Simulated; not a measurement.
Cost and result up the ladder for cis-FeMe2(PF3)4 (C2H6F12FeP4) (25 atoms). The state is a singlet with charge 0. Geometry: PBE-D4/def2-SVP.

```
atom   x (Å)   y (Å)   z (Å)
  C1  -0.961   1.675   0.640
  C2   0.962   0.821  -1.579
  F3  -0.047  -3.211  -0.791
  F4   1.839  -2.676   0.629
  F5   1.872  -2.061  -1.709
  F6  -0.782  -0.258   3.161
  F7  -0.887  -2.443   2.134
  F8  -2.641  -0.827   1.742
  F9  -1.305  -1.115  -2.682
 F10  -1.923   1.154  -2.133
 F11  -3.004  -0.678  -1.015
 F12   1.791   0.677   2.615
 F13   1.959   2.255   0.809
 F14   3.111   0.138   0.660
Fe15  -0.009  -0.138   0.063
 P16   0.888  -1.950  -0.444
 P17  -1.036  -0.896   1.709
 P18  -1.514  -0.198  -1.374
 P19   1.643   0.697   1.016
 H20  -0.681   1.998   1.663
 H21  -2.067   1.597   0.634
 H22  -0.657   2.460  -0.075
 H23   2.065   0.734  -1.518
 H24   0.685   1.890  -1.605
 H25   0.700   0.354  -2.548
```

The program on 2 threads of AMD EPYC 7R13 on a shared host and a share (18 GiB) of an NVIDIA H100 80GB HBM3. Times are rough, and most runs start from the orbitals of an earlier one. PBE0-D4/def2-TZVP serves as the yardstick here, not as an exact answer. Differences are given only for rows in sets of like size (and for xTB, whose basis is part of the method), since another set adds its own error. Binding counts from free atoms at the same level (C triplet, F doublet, Fe quintet, P quartet, H doublet; other spins of the atoms weren't run), without zero-point energy or a counterpoise term.

Correlated methods freeze 39 core orbitals; core or outer-core shells of Fe are correlated, in sets that lack core-valence functions. The rows differ in basis, and correlated rows in double-zeta sets carry the largest basis error. Single mean-field runs in def2-TZVP are fitted with def2-universal-jkfit. No other spin state of charge 0 was run.

Correlated methods converge slowly with the basis, most of all in double-zeta sets.

```
                         level  functions  binding energy per atom (eV)  difference from PBE0-D4/def2-TZVP (eV)                         remarks
              PBE0-D4/def2-SVP        329                          3.79                                       –                               –
               PBE-D4/def2-SVP        329                          4.08                                       –                               –
             PBE0-D4/def2-TZVP        663                          3.86                                    0.00                               –
           r2SCAN-D4/def2-TZVP        663                          3.97                                    0.11                               –
PBE-D4/def2-TZVP (with forces)        663                          4.12                                    0.25                               –
                  MP2/def2-SVP        329                          3.65                                       –  test for broken spin undecided
```

(1) Estimate how long each takes.

Results:

(1) PBE-D4/def2-SVP 4.9 s; PBE0-D4/def2-SVP 6 s; MP2/def2-SVP 6.5 s; r2SCAN-D4/def2-TZVP 8.5 s; PBE0-D4/def2-TZVP 10 s; PBE-D4/def2-TZVP (with forces) 11 s. On shared hardware such times vary by a factor of up to 3.
